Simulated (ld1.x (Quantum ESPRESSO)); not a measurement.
# LDA (PZ) ultrasoft dataset for tantalum, scalar-relativistic all-electron reference.

Ta, ultrasoft, made with ld1.x (Quantum ESPRESSO) 7.5 (LDA (PZ), scalar-relativistic). Core [Kr] 4d10 4f14 5s2, reference 5p6 5d3 6s1.75 6p0.25. Waves: 6s (bound): rcut 1.95, rcutus 2.70 bohr; 6s channel at 0.65 Ry: rcut 1.95, rcutus 2.70 bohr; 5p (bound): rcut 1.70, rcutus 1.75 bohr; 6p (bound): rcut 1.70, rcutus 1.75 bohr; 5d (bound): rcut 2.25, rcutus 2.75 bohr; 5d channel at 0.35 Ry: rcut 2.25, rcutus 2.75 bohr. Local part: all-electron potential smoothed inside 2.60 bohr (lloc = -1). Core correction: none. Augmentation charge: PSQ, inside the norm-conserving radii.

Task: Is a potential produced?

Result: No. ld1.x (Quantum ESPRESSO) 7.5 stopped with "chargeps: negative rho": the spherical valence density built from the smooth waves and the augmentation charge turned negative at some radius.

Cost: the calculation behind this lasted 0.16 s of wall time on one thread (processor not recorded).
